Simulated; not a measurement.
Reactions of CH6ClNSSi, SMILES `C[Si](N)(S)Cl`.

Isolated molecules relaxed with PBE0-D4/def2-TZVP; ΔE leaves out vibrations. CBS: MP2 limit from def2 TZ/QZ plus the TZ coupled-cluster correction, frozen cores. Functionals use def2-TZVPP. For Ga, Ge outer-core shells are correlated without core-valence functions, which leaves a few kJ/mol of doubt a bond. Scalar relativity is left out up to krypton. Each species was taken in one conformer, which may not be the lowest.

```csv
reaction,ωB97X-V (kJ/mol),CCSD/CBS(def2) (kJ/mol),r2SCAN-D4 (kJ/mol)
`C[Si](N)(S)Cl` + `[F][Ga]([F])[SH]` → `C[S][Ga]([F])[F]` + `N[SiH](S)Cl`,68,68,70
`C[Si](N)(S)Cl` + `BOCO` → `C[Si](O)(S)Cl` + `BOCN`,-56,-57,-59
`C[Si](N)(S)Cl` + `[NH2][Ge][OH]` → `C[Si](N)(O)Cl` + `[NH2][Ge][SH]`,-62,-68,-70
`C[Si](N)(S)Cl` + `C[NH][GeH2][CH3]` → `C[Si](C)(N)S` + `C[NH][GeH2][Cl]`,5,8,4
`C[Si](N)(S)Cl` + `C=CCN` → `N[SiH](S)Cl` + `C=C(C)CN`,31,33,33
`C[Si](N)(S)Cl` + `CO[SiH]([SiH3])Cl` → `C[Si](N)(Cl)Cl` + `CO[SiH]([SiH3])S`,-1,0,-3
`C[Si](N)(S)Cl` + `CO[SiH2]Cl` → `CO[SiH](C)Cl` + `N[SiH](S)Cl`,0,0,-1
`C[Si](N)(S)Cl` + `O=CCC1CO1` → `C[Si](S)(Cl)C=O` + `NCC1CO1`,147,150,149
```

Give the CCSD(T)/CBS values in the same order. (An estimate is asked.)

Computed: 68, -57, -67, 8, 33, -1, 1, 148 kJ/mol.

Largest T1 diagnostic: 0.014, for `[NH2][Ge][OH]`.

Wall times of runs on species here (5 to 14 atoms): PBE0-D4/def2-TZVPP single point (23 runs), 0.95 to 14 s each; CCSD(T)/def2-TZVPP single point (23 runs), 16 s to 15 min each. They ran on 2 to 4 threads of various AMD EPYC, Arm Neoverse and Intel Xeon processors (where recorded). Some hosts were shared, and the program was a development build.
